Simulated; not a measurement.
Values are calculated unless marked as measured or tabulated.
Cd2+, 46 electrons, occupied as [Kr] 4d10. Level of theory: scalar-relativistic Kohn-Sham, LDA (Slater exchange, Perdew-Wang correlation), spin-unpolarised, spherical densities, finite nucleus; Fermi nuclear charge, rms radius 4.6087 fm (a radial shooting solver on a logarithmic mesh with Libxc functionals).

Normalised radial functions P(r) = r R(r), r in bohr:

r,2p,4p
0.001201,0.0061,0.0012
0.001364,0.0076,0.0014
0.001563,0.0097,0.0018
0.001777,0.0121,0.0023
0.002035,0.0154,0.0029
0.002313,0.0194,0.0037
0.00265,0.0247,0.0047
0.003012,0.0310,0.0059
0.003451,0.0394,0.0075
0.003923,0.0495,0.0094
0.004494,0.0629,0.0120
0.005108,0.0788,0.0150
0.005852,0.1000,0.0190
0.006704,0.1267,0.0241
0.00762,0.1580,0.0300
0.00873,0.1993,0.0378
0.009922,0.2473,0.0469
0.01137,0.3100,0.0587
0.01292,0.3820,0.0722
0.0148,0.4745,0.0896
0.01682,0.5790,0.1090
0.01927,0.7107,0.1334
0.02191,0.8559,0.1600
0.0251,1.0338,0.1923
0.02852,1.2237,0.2261
0.03268,1.4475,0.2649
0.03744,1.6898,0.3053
0.04255,1.9283,0.3427
0.04875,2.1824,0.3786
0.05541,2.4092,0.4050
0.06348,2.6199,0.4199
0.07215,2.7718,0.4162
0.08266,2.8643,0.3871
0.09395,2.8705,0.3312
0.1076,2.7796,0.2379
0.1223,2.6000,0.1181
0.1402,2.3182,-0.0380
0.1606,1.9647,-0.2122
0.1825,1.5957,-0.3754
0.2091,1.2018,-0.5242
0.2376,0.8616,-0.6162
0.2723,0.5590,-0.6376
0.3094,0.3423,-0.5691
0.3545,0.1840,-0.3966
0.4029,0.0924,-0.1506
0.4616,0.0391,0.1712
0.5247,0.0153,0.4917
0.6011,0.0048,0.8016
0.6832,0.0013,1.0221
0.7827,0.0003,1.1495
0.8967,0.0000,1.1570
1.019,0.0000,1.0677
1.168,0.0000,0.9015
1.327,0.0000,0.7129
1.52,0.0000,0.5128
1.728,0.0000,0.3480
1.98,0.0000,0.2110
2.25,0.0000,0.1204
2.578,0.0000,0.0595
2.93,0.0000,0.0274
3.357,0.0000,0.0105
3.815,0.0000,0.0037
4.371,0.0000,0.0010

2p: eigenvalue -3551.2 eV, 0 radial nodes, <r> = 0.115 bohr, 90 % of the charge inside 0.187 bohr. 4p: eigenvalue -86.024 eV, 2 radial nodes at r = 0.136, 0.430 bohr, <r> = 0.960 bohr, 90 % of the charge inside 1.42 bohr.

The calculation behind this took 0.09 s of wall time on one thread (processor not recorded).
